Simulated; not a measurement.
## Nudged elastic band run: BrGe2H7

Input:

```yaml
crystal:
  periodic: [false, false, false]
  atoms:
    - { symbol: Ge, position_ang: [0.292726, -0.013758, 0.13016] }
    - { symbol: Ge, position_ang: [0.300315, 0.010943, 2.5707] }
    - { symbol: H, position_ang: [-1.055093, -0.489311, 3.127222] }
    - { symbol: H, position_ang: [1.396692, -0.916847, 3.134767] }
    - { symbol: H, position_ang: [0.528699, 1.435694, 3.115822] }
    - { symbol: H, position_ang: [1.750698, -0.029234, -0.378608] }
    - { symbol: H, position_ang: [-0.414185, 1.238785, -0.419954] }
    - { symbol: H, position_ang: [-0.424548, -1.276254, -0.386655] }
    - { symbol: Br, position_ang: [-3.654033, 0.234507, 1.022371] }
    - { symbol: H, position_ang: [-2.823872, -0.194525, 2.106576] }
basis:
  gaussian: { orbitals: def2-SVP }
hamiltonian:
  xc: b3lyp
  dispersion: d4
neb:
  order_check: false
  images: 7
  f_tol: 0.05
  max_iterations: 60
  optimiser: fire
  climbing: true
  final_atoms:
    - { symbol: Ge, position_ang: [-0.4938098, 0.22940256, -0.68105662] }
    - { symbol: Ge, position_ang: [-0.15937517, -0.29880324, 3.44049755] }
    - { symbol: H, position_ang: [-0.48552672, -0.68003349, 4.89654919] }
    - { symbol: H, position_ang: [1.08113768, -1.08627634, 2.97449369] }
    - { symbol: H, position_ang: [0.1354859, 1.20970188, 3.35450723] }
    - { symbol: H, position_ang: [0.5358541, 0.87797368, 0.25771837] }
    - { symbol: H, position_ang: [-0.22501239, 0.59999499, -2.14901674] }
    - { symbol: H, position_ang: [-0.54710018, -1.2942194, -0.48675669] }
    - { symbol: Br, position_ang: [-2.59017123, 1.08496944, -0.11925208] }
    - { symbol: H, position_ang: [-1.35408318, -0.64271008, 2.53471711] }
  initial_path:
    images:
      - { positions_ang: [[0.292726, -0.013758, 0.13016], [0.300315, 0.010943, 2.5707], [-1.055093, -0.489311, 3.127222], [1.396692, -0.916847, 3.134767], [0.528699, 1.435694, 3.115822], [1.750698, -0.029234, -0.378608], [-0.414185, 1.238785, -0.419954], [-0.424548, -1.276254, -0.386655], [-3.654033, 0.234507, 1.022371], [-2.823872, -0.194525, 2.106576]] }
      - { positions_ang: [[0.22123644, -0.0103079, 0.09811949], [0.22360762, 0.00831324, 2.61601646], [-1.14245673, -0.47501083, 3.16108636], [1.31338064, -0.93558151, 3.16974461], [0.47506445, 1.43311615, 3.15454726], [1.68073442, -0.02172178, -0.41074018], [-0.49100376, 1.24517598, -0.4444407], [-0.4984112, -1.27350315, -0.41937695], [-3.38042828, 0.17555042, 0.97703138], [-2.50432459, -0.14603062, 2.12041326]] }
      - { positions_ang: [[0.14974688, -0.00685781, 0.06607898], [0.14690024, 0.00568347, 2.66133293], [-1.22982046, -0.46071066, 3.19495072], [1.23006928, -0.95431602, 3.20472223], [0.42142989, 1.4305383, 3.19327252], [1.61077083, -0.01420955, -0.44287236], [-0.56782251, 1.25156697, -0.46892741], [-0.57227439, -1.27075231, -0.45209889], [-3.10682356, 0.11659384, 0.93169176], [-2.18477719, -0.09753623, 2.13425052]] }
      - { positions_ang: [[0.07825732, -0.00340771, 0.03403847], [0.07019285, 0.00305371, 2.70664939], [-1.31718419, -0.4464105, 3.22881508], [1.14675792, -0.97305052, 3.23969984], [0.36779534, 1.42796045, 3.23199778], [1.54080725, -0.00669733, -0.47500454], [-0.64464127, 1.25795795, -0.49341411], [-0.64613759, -1.26800146, -0.48482084], [-2.83321885, 0.05763726, 0.88635214], [-1.86522978, -0.04904185, 2.14808778]] }
      - { positions_ang: [[0.00676775, 4.238e-05, 0.00199796], [-0.00651453, 0.00042394, 2.75196586], [-1.40454792, -0.43211033, 3.26267944], [1.06344656, -0.99178503, 3.27467745], [0.31416078, 1.4253826, 3.27072304], [1.47084367, 0.0008149, -0.50713672], [-0.72146002, 1.26434893, -0.51790081], [-0.72000079, -1.26525062, -0.51754278], [-2.55961413, -0.00131932, 0.84101252], [-1.54568237, -0.00054746, 2.16192505]] }
      - { positions_ang: [[-0.11837663, 0.05738243, -0.16876569], [-0.04472969, -0.07438285, 2.92409878], [-1.17479262, -0.49409112, 3.67114688], [1.06786934, -1.01540786, 3.19963151], [0.26949206, 1.37146242, 3.29166909], [1.23709628, 0.22010459, -0.31592295], [-0.59734811, 1.09826045, -0.92567979], [-0.67677564, -1.27249281, -0.50984626], [-2.5672534, 0.27025287, 0.60094637], [-1.49778258, -0.16108812, 2.25512306]] }
      - { positions_ang: [[-0.24352102, 0.11472247, -0.33952933], [-0.08294485, -0.14918965, 3.09623171], [-0.94503732, -0.55607191, 4.07961432], [1.07229212, -1.03903069, 3.12458557], [0.22482334, 1.31754224, 3.31261513], [1.00334888, 0.43939429, -0.12470917], [-0.4732362, 0.93217196, -1.33345878], [-0.63355049, -1.27973501, -0.50214974], [-2.57489268, 0.54182506, 0.36088022], [-1.44988278, -0.32162877, 2.34832108]] }
      - { positions_ang: [[-0.36866541, 0.17206252, -0.51029298], [-0.12116001, -0.22399645, 3.26836463], [-0.71528202, -0.6180527, 4.48808175], [1.0767149, -1.06265351, 3.04953963], [0.18015462, 1.26362206, 3.33356118], [0.76960149, 0.65868399, 0.0665046], [-0.3491243, 0.76608347, -1.74123776], [-0.59032534, -1.28697721, -0.49445322], [-2.58253196, 0.81339725, 0.12081407], [-1.40198298, -0.48216942, 2.44151909]] }
      - { positions_ang: [[-0.4938098, 0.22940256, -0.68105662], [-0.15937517, -0.29880324, 3.44049755], [-0.48552672, -0.68003349, 4.89654919], [1.08113768, -1.08627634, 2.97449369], [0.1354859, 1.20970188, 3.35450723], [0.5358541, 0.87797368, 0.25771837], [-0.22501239, 0.59999499, -2.14901674], [-0.54710018, -1.2942194, -0.48675669], [-2.59017123, 1.08496944, -0.11925208], [-1.35408318, -0.64271008, 2.53471711]] }
```

Launched with:

```bash
$ dft run input.yaml --threads 4 --pin off --max-ram 5120MiB --backend cpu --events-out ev --progress --plain --runs-dir out
```

Output, in part (warnings, iteration lines, the closing report on the highest movable image, with atoms numbered from 0):

```
NEB end point (image 0): max|allowed force component| = 2.887e-2 eV/Å (the criterion of neb.relax_end_points is 1.000e-2)
NEB end point (image 8): max|allowed force component| = 1.429e-2 eV/Å (the criterion of neb.relax_end_points is 1.000e-2)
NEB iter   1: max|band force component| = 6.806e0 eV/Å  barrier→ = 4.4926 eV  barrier← = 4.9587 eV  Δτ_max = 0.1101 Å  (219 SCF iters)
NEB iter   2: max|band force component| = 2.775e0 eV/Å  barrier→ = 3.6352 eV  barrier← = 4.1014 eV  Δτ_max = 0.1186 Å  (183 SCF iters)
NEB iter   3: max|band force component| = 2.864e0 eV/Å  barrier→ = 3.3031 eV  barrier← = 3.7692 eV  Δτ_max = 0.0142 Å  (185 SCF iters)
NEB iter   4: max|band force component| = 2.317e0 eV/Å  barrier→ = 3.2526 eV  barrier← = 3.7187 eV  Δτ_max = 0.0262 Å  (163 SCF iters)
NEB iter   5: max|band force component| = 1.979e0 eV/Å  barrier→ = 3.1731 eV  barrier← = 3.6392 eV  Δτ_max = 0.0339 Å  (168 SCF iters)
NEB iter   6: max|band force component| = 1.868e0 eV/Å  barrier→ = 3.0918 eV  barrier← = 3.5580 eV  Δτ_max = 0.0354 Å  (170 SCF iters)
NEB iter   7: max|band force component| = 1.689e0 eV/Å  barrier→ = 3.0232 eV  barrier← = 3.4894 eV  Δτ_max = 0.0393 Å  (172 SCF iters)
NEB iter   8: max|band force component| = 1.650e0 eV/Å  barrier→ = 2.9615 eV  barrier← = 3.4276 eV  Δτ_max = 0.0065 Å  (170 SCF iters)
NEB iter   9: max|band force component| = 1.436e0 eV/Å  barrier→ = 2.9424 eV  barrier← = 3.4086 eV  Δτ_max = 0.0119 Å  (151 SCF iters)
NEB iter  10: max|band force component| = 1.399e0 eV/Å  barrier→ = 2.9083 eV  barrier← = 3.3745 eV  Δτ_max = 0.0164 Å  (160 SCF iters)
NEB iter  11: max|band force component| = 1.333e0 eV/Å  barrier→ = 2.8650 eV  barrier← = 3.3311 eV  Δτ_max = 0.0215 Å  (167 SCF iters)
NEB iter  12: max|band force component| = 1.227e0 eV/Å  barrier→ = 2.8170 eV  barrier← = 3.2832 eV  Δτ_max = 0.0260 Å  (171 SCF iters)
NEB iter  13: max|band force component| = 1.082e0 eV/Å  barrier→ = 2.7651 eV  barrier← = 3.2312 eV  Δτ_max = 0.0296 Å  (168 SCF iters)
NEB iter  14: max|band force component| = 1.134e0 eV/Å  barrier→ = 2.7068 eV  barrier← = 3.1729 eV  Δτ_max = 0.0356 Å  (165 SCF iters)
NEB iter  15: max|band force component| = 9.243e-1 eV/Å  barrier→ = 2.6328 eV  barrier← = 3.0989 eV  Δτ_max = 0.0415 Å  (163 SCF iters)
NEB iter  16: max|band force component| = 8.208e-1 eV/Å  barrier→ = 2.5441 eV  barrier← = 3.0102 eV  Δτ_max = 0.0510 Å  (170 SCF iters)
NEB iter  17: max|band force component| = 7.190e-1 eV/Å  barrier→ = 2.4491 eV  barrier← = 2.9152 eV  Δτ_max = 0.0628 Å  (170 SCF iters)
NEB iter  18: max|band force component| = 8.132e-1 eV/Å  barrier→ = 2.3537 eV  barrier← = 2.8198 eV  Δτ_max = 0.0748 Å  (171 SCF iters)
NEB iter  19: max|band force component| = 7.542e-1 eV/Å  barrier→ = 2.2512 eV  barrier← = 2.7173 eV  Δτ_max = 0.0864 Å  (170 SCF iters)
NEB iter  20: max|band force component| = 7.351e-1 eV/Å  barrier→ = 2.1382 eV  barrier← = 2.6043 eV  Δτ_max = 0.0967 Å  (169 SCF iters)
NEB iter  21: max|band force component| = 7.119e-1 eV/Å  barrier→ = 2.0199 eV  barrier← = 2.4860 eV  Δτ_max = 0.0134 Å  (171 SCF iters)
NEB iter  22: max|band force component| = 6.913e-1 eV/Å  barrier→ = 1.9940 eV  barrier← = 2.4601 eV  Δτ_max = 0.0265 Å  (160 SCF iters)
NEB iter  23: max|band force component| = 7.111e-1 eV/Å  barrier→ = 1.9494 eV  barrier← = 2.4155 eV  Δτ_max = 0.0387 Å  (169 SCF iters)
NEB iter  24: max|band force component| = 6.979e-1 eV/Å  barrier→ = 1.8868 eV  barrier← = 2.3529 eV  Δτ_max = 0.0492 Å  (166 SCF iters)
NEB iter  25: max|band force component| = 6.497e-1 eV/Å  barrier→ = 1.8057 eV  barrier← = 2.2719 eV  Δτ_max = 0.0584 Å  (172 SCF iters)
NEB iter  26: max|band force component| = 5.830e-1 eV/Å  barrier→ = 1.7136 eV  barrier← = 2.1797 eV  Δτ_max = 0.0653 Å  (171 SCF iters)
NEB iter  27: max|band force component| = 5.949e-1 eV/Å  barrier→ = 1.6093 eV  barrier← = 2.0754 eV  Δτ_max = 0.0762 Å  (172 SCF iters)
NEB iter  28: max|band force component| = 5.231e-1 eV/Å  barrier→ = 1.4977 eV  barrier← = 1.9638 eV  Δτ_max = 0.0876 Å  (174 SCF iters)
NEB iter  29: max|band force component| = 1.098e0 eV/Å  barrier→ = 1.6015 eV  barrier← = 2.0677 eV  CI = image 4  Δτ_max = 0.1184 Å  (176 SCF iters)
NEB iter  30: max|band force component| = 8.375e-1 eV/Å  barrier→ = 1.7858 eV  barrier← = 2.2520 eV  CI = image 4  Δτ_max = 0.1523 Å  (173 SCF iters)
NEB iter  31: max|band force component| = 5.797e-1 eV/Å  barrier→ = 1.9222 eV  barrier← = 2.3883 eV  CI = image 4  Δτ_max = 0.1715 Å  (172 SCF iters)
NEB iter  32: max|band force component| = 8.787e-1 eV/Å  barrier→ = 1.8368 eV  barrier← = 2.3029 eV  CI = image 4  Δτ_max = 0.0320 Å  (178 SCF iters)
NEB iter  33: max|band force component| = 6.136e-1 eV/Å  barrier→ = 1.8106 eV  barrier← = 2.2767 eV  CI = image 4  Δτ_max = 0.0229 Å  (169 SCF iters)
NEB iter  34: max|band force component| = 4.580e-1 eV/Å  barrier→ = 1.8106 eV  barrier← = 2.2767 eV  CI = image 4  Δτ_max = 0.0424 Å  (163 SCF iters)
NEB iter  35: max|band force component| = 4.214e-1 eV/Å  barrier→ = 1.8260 eV  barrier← = 2.2922 eV  CI = image 4  Δτ_max = 0.0576 Å  (169 SCF iters)
NEB iter  36: max|band force component| = 2.926e-1 eV/Å  barrier→ = 1.8536 eV  barrier← = 2.3197 eV  CI = image 4  Δτ_max = 0.0126 Å  (174 SCF iters)
NEB iter  37: max|band force component| = 2.273e-1 eV/Å  barrier→ = 1.8504 eV  barrier← = 2.3166 eV  CI = image 4  Δτ_max = 0.0213 Å  (163 SCF iters)
NEB iter  38: max|band force component| = 1.580e-1 eV/Å  barrier→ = 1.8484 eV  barrier← = 2.3145 eV  CI = image 4  Δτ_max = 0.0261 Å  (161 SCF iters)
NEB iter  39: max|band force component| = 1.153e-1 eV/Å  barrier→ = 1.8486 eV  barrier← = 2.3148 eV  CI = image 4  Δτ_max = 0.0048 Å  (162 SCF iters)
NEB iter  40: max|band force component| = 1.182e-1 eV/Å  barrier→ = 1.8474 eV  barrier← = 2.3135 eV  CI = image 4  Δτ_max = 0.0099 Å  (149 SCF iters)
NEB iter  41: max|band force component| = 1.151e-1 eV/Å  barrier→ = 1.8461 eV  barrier← = 2.3122 eV  CI = image 4  Δτ_max = 0.0151 Å  (155 SCF iters)
NEB iter  42: max|band force component| = 1.009e-1 eV/Å  barrier→ = 1.8456 eV  barrier← = 2.3117 eV  CI = image 4  Δτ_max = 0.0045 Å  (157 SCF iters)
NEB iter  43: max|band force component| = 9.390e-2 eV/Å  barrier→ = 1.8452 eV  barrier← = 2.3113 eV  CI = image 4  Δτ_max = 0.0087 Å  (135 SCF iters)
NEB iter  44: max|band force component| = 8.199e-2 eV/Å  barrier→ = 1.8447 eV  barrier← = 2.3109 eV  CI = image 4  Δτ_max = 0.0120 Å  (144 SCF iters)
NEB iter  45: max|band force component| = 7.580e-2 eV/Å  barrier→ = 1.8443 eV  barrier← = 2.3105 eV  CI = image 4  Δτ_max = 0.0144 Å  (152 SCF iters)
NEB iter  46: max|band force component| = 6.346e-2 eV/Å  barrier→ = 1.8439 eV  barrier← = 2.3101 eV  CI = image 4  Δτ_max = 0.0160 Å  (152 SCF iters)
NEB iter  47: max|band force component| = 6.042e-2 eV/Å  barrier→ = 1.8433 eV  barrier← = 2.3095 eV  CI = image 4  Δτ_max = 0.0170 Å  (159 SCF iters)
NEB iter  48: max|band force component| = 4.536e-2 eV/Å  barrier→ = 1.8427 eV  barrier← = 2.3088 eV  CI = image 4  Δτ_max = 0.0000 Å  (332 SCF iters)
Total energy: -183175.96805862 eV, -6731.5926650237 hartree
Atom 0 at    -0.245210    -0.007521     0.007443 Å, force     0.002037    -0.000199    -0.010130 eV/Å
Atom 1 at    -0.060715    -0.042696     2.872462 Å, force    -0.003180     0.006340    -0.004986 eV/Å
Atom 2 at    -1.135747    -0.513085     3.861484 Å, force     0.001325     0.011144     0.010265 eV/Å
Atom 3 at     1.123337    -1.023430     2.789962 Å, force    -0.007614    -0.005201    -0.004248 eV/Å
Atom 4 at     0.409361     1.396371     3.132436 Å, force     0.012664     0.000061    -0.004893 eV/Å
Atom 5 at     1.279224     0.139872     0.299943 Å, force    -0.010207    -0.009077     0.006190 eV/Å
Atom 6 at    -0.667582     1.178333    -0.856622 Å, force     0.006323     0.009385     0.014906 eV/Å
Atom 7 at    -0.540975    -1.431534    -0.461804 Å, force    -0.002536     0.008756    -0.006485 eV/Å
Atom 8 at    -3.074307     0.257135     0.858049 Å, force    -0.007107    -0.026172    -0.014356 eV/Å
Atom 9 at    -1.189986     0.046554     1.519048 Å, force     0.008295     0.004965     0.013737 eV/Å
Dipole moment:     1.072892    -0.114474     0.150955 e Å
```

It converged. The order of the point at the top wasn't checked. The orbitals stay closed-shell, which can raise the energy where a bond breaks towards radicals; this wasn't checked here.

Final band (atoms are numbered from 1 in the order of the input):

```tsv
image	path coordinate (Å)	energy (kJ/mol)	Ge1–Ge2 (Å)	Br9–H10 (Å)	Ge1–Br9 (Å)
0	0.00	0.0	2.44	1.43	4.05
1	0.66	5.4	2.45	1.43	3.83
2	1.32	25.8	2.48	1.44	3.60
3	1.98	90.9	2.62	1.53	3.20
4	2.64	177.8	2.87	2.01	2.97
5	3.51	85.2	3.27	2.32	2.52
6	4.38	-6.0	3.68	2.55	2.36
7	5.26	-41.0	4.01	2.94	2.34
8	6.14	-45.0	4.17	3.40	2.33
```

Time of the run: 15 min on 4 threads of Arm Neoverse V1, on a shared host, peak memory 0.43 GiB.
